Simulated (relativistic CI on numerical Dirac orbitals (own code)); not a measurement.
**Calculated levels, Cf41+**

Method of calculation: Dirac-Coulomb-Breit CI, separate exchange-only KLI orbitals for each configuration, QED by a radiative potential, unscaled Slater integrals (own radial code, finite nucleus).

Configurations in the expansion (outside the closed core [Ar] 3d10): 4s2 4p6 4d10 4f11, 4s2 4p6 4d9 4f12, 4s2 4p6 4d10 4f10 5s, 4s2 4p6 4d8 4f13, 4s2 4p6 4d10 4f9 5s2, 4s2 4p6 4d10 4f10 5p, 4s2 4p5 4d10 4f12, 4s2 4p6 4d10 4f10 5d, 4s 4p6 4d10 4f12, 4s2 4p4 4d10 4f13, 4s2 4p5 4d9 4f13, 4p6 4d10 4f13, 4s 4p6 4d9 4f13, 4s 4p6 4d10 4f11 5s, 4s 4p5 4d10 4f13, 4p6 4d10 4f12 5s. Levels of other configurations are missing.

The lowest level is 4s2 4p6 4d10 4f11 4I°_15/2, with 81 % of that term; Hund's rules for 4s2 4p6 4d10 4f11 give 4I° with J = 15/2, in agreement.

```csv
No.,Configuration,Term,J,E (cm⁻¹),%,Next component (%),Landé g,jj configuration (%)
1,4s2 4p6 4d10 4f11,4I°,15/2,0,81,18 2K°,1.166,4f7/2^5 (95)
2,4s2 4p6 4d10 4f11,2G°,9/2,38664,46,35 4F°,1.142,4f7/2^5 (99)
3,4s2 4p6 4d10 4f11,2H°,11/2,53659,52,35 4G°,1.131,4f7/2^5 (95)
4,4s2 4p6 4d10 4f11,2P°,3/2,62611,39,35 2D°,1.189,4f7/2^5 (99)
5,4s2 4p6 4d10 4f11,2D°,5/2,109218,59,16 4F°,1.149,4f7/2^5 (92)
6,4s2 4p6 4d10 4f11,4I°,13/2,131041,94,6 2K°,1.091,4f5/2^5 4f7/2^6 (98)
7,4s2 4p6 4d10 4f11,2F°,7/2,134039,45,17 4D°,1.148,4f7/2^5 (90)
8,4s2 4p6 4d10 4f11,2H°,9/2,166916,38,36 4F°,1.027,4f5/2^5 4f7/2^6 (98)
9,4s2 4p6 4d10 4f11,4G°,11/2,177488,44,30 4I°,1.126,4f5/2^5 4f7/2^6 (93)
10,4s2 4p6 4d10 4f11,4F°,7/2,180957,61,33 2G°,1.103,4f5/2^5 4f7/2^6 (99)
11,4s2 4p6 4d10 4f11,4S°,3/2,186422,49,24 2D°,1.311,4f5/2^5 4f7/2^6 (99)
12,4s2 4p6 4d10 4f11,2K°,15/2,190053,62,20 2L°,1.059,4f5/2^5 4f7/2^6 (92)
13,4s2 4p6 4d10 4f11,4G°,9/2,204304,69,15 4F°,1.160,4f5/2^5 4f7/2^6 (97)
14,4s2 4p6 4d10 4f11,2D°,5/2,212130,49,30 4F°,1.156,4f5/2^5 4f7/2^6 (94)
15,4s2 4p6 4d10 4f11,2P°,1/2,221540,80,20 4D°,0.527,4f5/2^5 4f7/2^6 (99)
16,4s2 4p6 4d10 4f11,2I°,13/2,229047,63,36 2K°,1.018,4f5/2^5 4f7/2^6 (97)
17,4s2 4p6 4d10 4f11,2I°,11/2,237259,47,44 2H°,1.019,4f5/2^5 4f7/2^6 (96)
18,4s2 4p6 4d10 4f11,4D°,3/2,241959,40,36 2D°,0.982,4f5/2^5 4f7/2^6 (94)
19,4s2 4p6 4d10 4f11,2L°,17/2,245152,100,,1.052,4f5/2^5 4f7/2^6 (100)
20,4s2 4p6 4d10 4f11,4D°,7/2,245690,67,13 4G°,1.292,4f5/2^5 4f7/2^6 (92)
21,4s2 4p6 4d10 4f11,4G°,5/2,246135,37,32 2F°,0.875,4f5/2^5 4f7/2^6 (97)
22,4s2 4p6 4d10 4f11,2H°,9/2,282023,61,24 2G°,0.961,4f5/2^5 4f7/2^6 (86)
23,4s2 4p6 4d10 4f11,4I°,11/2,284169,62,28 2H°,1.017,4f5/2^4 4f7/2^7 (95)
24,4s2 4p6 4d10 4f11,4I°,9/2,307803,38,34 2G°,0.975,4f5/2^4 4f7/2^7 (89)
25,4s2 4p6 4d10 4f11,2G°,7/2,318354,73,11 4G°,0.949,4f5/2^5 4f7/2^6 (57)
26,4s2 4p6 4d10 4f11,4F°,5/2,336770,45,38 2D°,1.027,4f5/2^4 4f7/2^7 (98)
27,4s2 4p6 4d10 4f11,2P°,3/2,340113,30,29 4F°,1.125,4f5/2^4 4f7/2^7 (95)
28,4s2 4p6 4d10 4f11,2K°,13/2,347433,58,36 2I°,0.988,4f5/2^4 4f7/2^7 (95)
29,4s2 4p6 4d10 4f11,2G°,7/2,350896,60,30 4G°,0.941,4f5/2^4 4f7/2^7 (63)
30,4s2 4p6 4d10 4f11,2L°,15/2,375268,79,20 2K°,0.962,4f5/2^4 4f7/2^7 (97)
31,4s2 4p6 4d10 4f11,2D°,3/2,378423,40,29 4D°,0.999,4f5/2^4 4f7/2^7 (95)
32,4s2 4p6 4d10 4f11,4D°,5/2,380762,37,30 4G°,1.023,4f5/2^4 4f7/2^7 (87)
33,4s2 4p6 4d10 4f11,2F°,7/2,383293,54,25 4G°,1.119,4f5/2^4 4f7/2^7 (93)
34,4s2 4p6 4d10 4f11,4D°,1/2,385812,80,20 2P°,0.122,4f5/2^4 4f7/2^7 (99)
35,4s2 4p6 4d10 4f11,2H°,11/2,391825,50,45 2I°,1.018,4f5/2^4 4f7/2^7 (99)
36,4s2 4p6 4d10 4f11,2F°,5/2,406496,79,16 2D°,0.929,4f5/2^5 4f7/2^6 (84)
37,4s2 4p6 4d10 4f11,2G°,9/2,430693,52,30 2H°,0.993,4f5/2^4 4f7/2^7 (56)
38,4s2 4p6 4d10 4f11,2H°,9/2,458417,40,37 2G°,0.969,4f5/2^3 4f7/2^8 (60)
39,4s2 4p6 4d10 4f11,2D°,3/2,511376,56,15 4D°,0.888,4f5/2^3 4f7/2^8 (96)
40,4s2 4p6 4d10 4f11,2F°,7/2,543335,84,12 2G°,1.118,4f5/2^4 4f7/2^7 (95)
41,4s2 4p6 4d10 4f11,2F°,5/2,562497,64,16 4G°,0.879,4f5/2^3 4f7/2^8 (93)
42,4s2 4p6 4d10 4f10 5s,6I,17/2,2353369,59,33 4K,1.231,4f7/2^4 5s (93)
43,4s2 4p6 4d10 4f10 5s,4I,15/2,2375354,41,23 2K,1.128,4f7/2^4 5s (95)
44,4s2 4p6 4d10 4f10 5s,4G,11/2,2413057,48,22 6F,1.258,4f7/2^4 5s (95)
45,4s2 4p6 4d10 4f10 5s,4P,5/2,2426165,25,25 2D,1.373,4f7/2^4 5s (98)
46,4s2 4p6 4d10 4f10 5s,2G,9/2,2426896,31,17 4G,1.088,4f7/2^4 5s (96)
47,4s2 4p6 4d10 4f10 5s,2D,3/2,2432885,35,17 4D,0.999,4f7/2^4 5s (99)
48,4s2 4p6 4d10 4f10 5s,4H,13/2,2444351,46,28 6G,1.235,4f7/2^4 5s (85)
49,4s2 4p6 4d10 4f10 5s,2H,11/2,2459938,30,17 4G,1.094,4f7/2^4 5s (84)
50,4s2 4p6 4d10 4f10 5s,4F,9/2,2461894,52,21 6F,1.297,4f7/2^4 5s (89)
51,4s2 4p6 4d10 4f10 5s,4F,9/2,2471834,37,25 2G,1.228,4f7/2^4 5s (92)
52,4s2 4p6 4d10 4f10 5s,2F,7/2,2473850,28,23 4F,1.060,4f7/2^4 5s (89)
53,4s2 4p6 4d10 4f10 5s,2F,7/2,2479899,27,24 2G,1.026,4f7/2^4 5s (90)
54,4s2 4p6 4d10 4f10 5s,6I,15/2,2488382,66,14 4I,1.192,4f5/2^5 4f7/2^5 5s (94)
55,4s2 4p6 4d10 4f10 5s,4I,13/2,2501653,40,33 6I,1.088,4f5/2^5 4f7/2^5 5s (94)
56,4s2 4p6 4d10 4f10 5s,2D,5/2,2510393,27,20 4P,1.413,4f7/2^4 5s (75)
57,4s2 4p6 4d10 4f10 5s,2D,3/2,2517520,34,18 4F,0.966,4f7/2^4 5s (80)
58,4s2 4p6 4d10 4f10 5s,6I,17/2,2520508,33,24 2L,1.146,4f5/2^5 4f7/2^5 5s (89)
59,4s2 4p6 4d10 4f10 5s,4I,15/2,2533465,33,26 2L,1.041,4f5/2^5 4f7/2^5 5s (94)
60,4s2 4p6 4d10 4f10 5s,6F,11/2,2539274,43,17 4H,1.236,4f5/2^5 4f7/2^5 5s (91)
61,4s2 4p6 4d10 4f10 5s,6G,13/2,2544874,43,24 4H,1.250,4f5/2^5 4f7/2^5 5s (91)
62,4s2 4p6 4d10 4f10 5s,6F,9/2,2547750,26,21 4G,1.132,4f5/2^5 4f7/2^5 5s (95)
63,4s2 4p6 4d10 4f10 5s,6F,7/2,2547837,31,17 4G,1.107,4f5/2^5 4f7/2^5 5s (95)
64,4s2 4p6 4d10 4f10 5s,4F,9/2,2550555,27,22 6I,1.070,4f5/2^5 4f7/2^5 5s (92)
65,4s2 4p6 4d10 4f10 5s,4L,19/2,2553746,80,17 4M,1.133,4f5/2^5 4f7/2^5 5s (100)
66,4s2 4p6 4d10 4f10 5s,4D,1/2,2555639,53,31 6F,0.029,4f5/2^5 4f7/2^5 5s (98)
67,4s2 4p6 4d10 4f10 5s,4F,5/2,2557683,30,26 6S,1.381,4f5/2^5 4f7/2^5 5s (89)
68,4s2 4p6 4d10 4f10 5s,4F,7/2,2559902,35,22 4D,1.176,4f5/2^5 4f7/2^5 5s (96)
69,4s2 4p6 4d10 4f10 5s,6G,11/2,2561749,36,19 4I,1.169,4f5/2^5 4f7/2^5 5s (90)
70,4s2 4p6 4d10 4f10 5s,2D,3/2,2565532,28,22 4D,1.048,4f5/2^5 4f7/2^5 5s (98)
```

Energies count from the lowest computed level; ° marks odd parity. Filled j subshells are mostly left out of the jj labels.

The mean weight of the leading LS term, summed over parents, in these 70 levels is 50 %, and that of the leading jj configuration (from the same eigenvectors) 92 %, so jj coupling describes them better and the LS labels are nominal.

At this charge energies of transitions that change n are usually good to better than 1 %, and those within a shell (Δn = 0) to a few per cent.

LS names give the leading component of a level, which can be under half, so a name can repeat, a term be missing and a line seem to break the LS rules.

Cost: the calculation behind this needed 1.9 s on one thread (processor not recorded).
